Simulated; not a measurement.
CH6BFSSi, SMILES `C[SiH](F)BS`. Charge 0, multiplicity 1.

```xyz
11

C     0.3537    0.6277    1.3412
Si    0.6246    0.4911   -0.4974
F     0.6161    1.9803   -1.1110
B    -0.7432   -0.6321   -1.4446
S    -1.6026   -1.9713   -0.6861
H     0.4598   -0.3493    1.8217
H    -0.6403    1.0171    1.5728
H     1.0958    1.2946    1.7865
H     1.9817   -0.0735   -0.7557
H    -1.0303   -0.4835   -2.5947
H    -1.1152   -1.9011    0.5671
```

(1) What are the harmonic wavenumbers in cm⁻¹ at PBE0-D4/def2-TZVP (finite differences of forces, unscaled)? (An estimate is asked.)

(2) Is this a minimum?

(3) Give the ideal-gas thermochemistry at 298.15 K and 1 bar (rigid rotor, harmonic oscillator; point group C1, symmetry number 1).

(4) Rotational constants (cm⁻¹)?

Results:

(1) The program gave: 24, 109, 158, 208, 244, 248, 448, 554, 654, 711, 756, 788, 804, 829, 875, 901, 933, 1089, 1276, 1444, 1449, 2183, 2635, 2678, 3048, 3128, 3140.

(2) Yes, all 27 modes are real.

(3) Zero-point energy 187.3 kJ/mol; H(298) − E = 210.3 kJ/mol; entropy 372.0 J/(mol·K), of which translation 167.3, rotation 116.3, vibration 88.5; G(298) − E = 99.4 kJ/mol. Modes under 100 cm⁻¹ are hindered rotations or soft bends, so the harmonic entropy is rough.

(4) 0.1853, 0.0509, 0.04239.

Wall-clock times of runs on this molecule (11 atoms): PBE0-D4/def2-TZVP relaxation, 21 s; PBE0-D4/def2-TZVP vibrational analysis, 2.2 min. They ran on 4 threads of Intel Xeon 6975P-C (where recorded). Some hosts were shared with other jobs. The program was a development build.
